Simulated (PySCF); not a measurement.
Isomers of C7H5F3O. Method used: PBE0-D3(BJ)/def2-SVP geometry optimisation, gas phase (PySCF). Energies are electronic, without zero-point or thermal terms, for one conformer each. No frequencies were run at this level. Point groups hold within 0.08 Å.

Task: Order them by energy at this level, lowest first, and give relative energies in kcal/mol.
A. `[OH:1][c:2]1[cH:3][cH:4][c:5]([C:6]([F:7])([F:8])[F:9])[cH:10][cH:11]1` with H–O1–C2–C3 180° (4-(trifluoromethyl)phenol)
B. `[F:1][C:2]([F:3])([F:4])[O:5][c:6]1[cH:7][cH:8][cH:9][cH:10][cH:11]1` with C2–O5–C6–C7 -168°

Result: A (0.0), B (2.8).

As drawn, the lower has an O–H bond, which the higher lacks.

```
             SMILES      E (Eh)  E rel (kcal/mol)  dipole (D)  point group       A, B, C (MHz)
Oc1ccc(C(F)(F)F)cc1  -643.38579               0.0        3.37           C1  2847, 627.9, 564.8
  FC(F)(F)Oc1ccccc1  -643.38134               2.8        2.00           C1  2851, 679.2, 606.6
```

Of two timed runs behind this (PBE0-D3(BJ)/def2-SVP geometry optimisation; inputs of 16 atoms), the shorter took 2.7 min of wall time and the longer 5.5 min, on one thread (processor not recorded).
